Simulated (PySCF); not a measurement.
# Substituent chemical shifts

Parent skeleton `[CH2:1]=[CH:2][SiH2:3][SiH:4]([CH3:5])[PH2:6]`; one hydrogen on atom 4 is replaced by X. Hydrogens on one atom are averaged.

Level of theory: GFN2-xTB structure, PBE0/pcSseg-1 with gauge-including orbitals, in PySCF (single conformer, gas phase, rapidly exchanging positions averaged, non-relativistic).

Scale: 13C (σ = 186.93 ppm), 29Si (σ = 349.16 ppm), 1H (σ = 31.72 ppm) against TMS; 31P (σ = 318.38 ppm) vs H3PO4 (reference shieldings calculated alike).

Known members:
```json
{"X": "CHO", "C1": "144.0", "C2": "138.0", "Si3": "-69.7", "Si4": "-24.4", "C5": "-2.9", "P6": "-302.1", "H(C1)": "6.32", "H(C2)": "6.30", "H(Si3)": "4.34"}
{"X": "CHF2", "C1": "149.3", "C2": "133.6", "Si3": "-76.4", "Si4": "-19.5", "C5": "-3.7", "P6": "-299.0", "H(C1)": "6.56", "H(C2)": "6.32", "H(Si3)": "4.35"}
{"X": "CH2F", "C1": "144.0", "C2": "137.8", "Si3": "-67.7", "Si4": "-19.8", "C5": "-2.2", "P6": "-307.5", "H(C1)": "6.35", "H(C2)": "6.42", "H(Si3)": "4.38"}
{"X": "OCHO", "C1": "143.9", "C2": "140.1", "Si3": "-71.3", "Si4": "28.6", "C5": "5.1", "P6": "-297.1", "H(C1)": "6.33", "H(C2)": "6.57", "H(Si3)": "4.47"}
```

Four more derivatives gave (δ, ppm):
```json
{"compound": "1", "C1": "142.4", "C2": "139.1", "Si3": "-69.8", "Si4": "-3.2", "C5": "1.8", "P6": "-271.2", "H(C1)": "6.29", "H(C2)": "6.52", "H(Si3)": "4.16"}
{"compound": "2", "C1": "145.3", "C2": "136.4", "Si3": "-69.9", "Si4": "1.5", "C5": "-0.7", "P6": "-294.8", "H(C1)": "6.38", "H(C2)": "6.28", "H(Si3)": "4.57"}
{"compound": "3", "C1": "144.8", "C2": "137.3", "Si3": "-64.8", "Si4": "-45.6", "C5": "0.6", "P6": "-285.2", "H(C1)": "6.35", "H(C2)": "6.35", "H(Si3)": "4.33"}
{"compound": "4", "C1": "141.7", "C2": "142.0", "Si3": "-64.2", "Si4": "-15.7", "C5": "-2.2", "P6": "-286.3", "H(C1)": "6.18", "H(C2)": "6.43", "H(Si3)": "4.21"}
```

Problem. Their substituents are CHCl2, NH2, allyl, ethynyl. Which is which?

Solution. 1: X = NH2 (C=C[SiH2][Si@](C)(N)P); 2: X = CHCl2 (C=C[SiH2][Si@](C)(P)C(Cl)Cl); 3: X = ethynyl (C#C[Si@@](C)(P)[SiH2]C=C); 4: X = allyl (C=CC[Si@@](C)(P)[SiH2]C=C).

Experimental scales use liquid or dissolved standards, which lie at an offset from isolated H3PO4.

Run times: 8 timed runs behind this (PBE0/pcSseg-1 NMR shielding; inputs of 19 to 24 atoms) took 58 s to 2.2 min of wall time each (median 91 s), on one thread of Arm Neoverse N1 or Arm Neoverse V1. The hosts were shared with other jobs.
